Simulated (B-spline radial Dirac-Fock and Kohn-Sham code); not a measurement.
**Scattering functions of U**

System: atomic uranium in the configuration [Rn] 5f3 7s2 7p1 (not the ground configuration).

Input file task.json (cfg lists n, l and occupation; rrms is the nuclear radius in fm):

```json
{"items": [{
  "Z": 92,
  "q": 0,
  "cfg": [[1, 0, 2], [2, 0, 2], [2, 1, 6], [3, 0, 2], [3, 1, 6], [3, 2, 10], [4, 0, 2], [4, 1, 6], [4, 2, 10], [4, 3, 14], [5, 0, 2], [5, 1, 6], [5, 2, 10], [5, 3, 3], [6, 0, 2], [6, 1, 6], [7, 0, 2], [7, 1, 1]],
  "A": 238,
  "rrms": 5.8571,
  "do": ["scatter"],
  "s": [0.0, 0.05, 0.1, 0.15, 0.2, 0.25, 0.3, 0.35, 0.4, 0.45, 0.5, 0.6, 0.7, 0.8, 0.9, 1.0, 1.1, 1.2, 1.4, 1.6, 1.8, 2.0, 2.5, 3.0, 3.5, 4.0, 5.0, 6.0],
  "pz": [0, 0.1, 0.14, 0.2, 0.29, 0.41, 0.58, 0.83, 1.2, 1.7, 2.4, 3.4, 4.9, 6.9, 9.8, 14.0, 20.0, 28.0, 40.0, 58.0, 82.0],
  "hv_scatter": [1000, 2000, 17479.3, 20000, 30000, 50000, 200000, 500000]
}]}
```

Launch: `python xray_run.py task.json out`

Model: relativistic Hartree-Fock (Dirac-Fock) wave functions, averaged over the configuration. Program: a B-spline atomic structure program. f₀ is the Fourier transform of the spherical electron density, S the Waller-Hartree incoherent function, and s = sin θ/λ. The electron scattering factor follows from the Mott-Bethe formula f_e = 0.023934 Å⁻¹·(Z − f₀)/s².

| s (Å⁻¹) | f₀ | S | f_e (Å) |
| --- | --- | --- | --- |
| 0 | 92.000 | 0.000 | – |
| 0.05 | 89.941 | 2.492 | 19.709 |
| 0.1 | 85.812 | 6.199 | 14.811 |
| 0.15 | 81.462 | 9.488 | 11.210 |
| 0.2 | 77.102 | 12.533 | 8.914 |
| 0.25 | 72.787 | 15.380 | 7.357 |
| 0.3 | 68.670 | 18.099 | 6.204 |
| 0.35 | 64.864 | 20.675 | 5.302 |
| 0.4 | 61.402 | 23.046 | 4.577 |
| 0.45 | 58.257 | 25.212 | 3.988 |
| 0.5 | 55.379 | 27.227 | 3.506 |
| 0.6 | 50.249 | 31.013 | 2.776 |
| 0.7 | 45.782 | 34.568 | 2.258 |
| 0.8 | 41.875 | 37.878 | 1.875 |
| 0.9 | 38.461 | 40.931 | 1.582 |
| 1 | 35.462 | 43.715 | 1.353 |
| 1.1 | 32.794 | 46.213 | 1.171 |
| 1.2 | 30.388 | 48.430 | 1.024 |
| 1.4 | 26.187 | 52.200 | 0.804 |
| 1.6 | 22.692 | 55.417 | 0.648 |
| 1.8 | 19.879 | 58.322 | 0.533 |
| 2 | 17.709 | 61.004 | 0.445 |
| 2.5 | 14.339 | 66.873 | 0.297 |
| 3 | 12.292 | 71.475 | 0.212 |
| 3.5 | 10.492 | 74.872 | 0.159 |
| 4 | 8.819 | 77.405 | 0.124 |
| 5 | 6.374 | 81.019 | 0.082 |
| 6 | 5.134 | 83.531 | 0.058 |

f₀ starts at the number of electrons, 92, and has fallen to half at s ≈ 0.70 Å⁻¹. The sum of ⟨r²⟩ over the electrons is 127.9 bohr². It fixes the forward electron scattering factor, f_e(0) = (a₀/3)Σ⟨r²⟩ = 22.567 Å.

Values without a named source are computed, but for edge energies of neutral atoms, which are taken from tables.
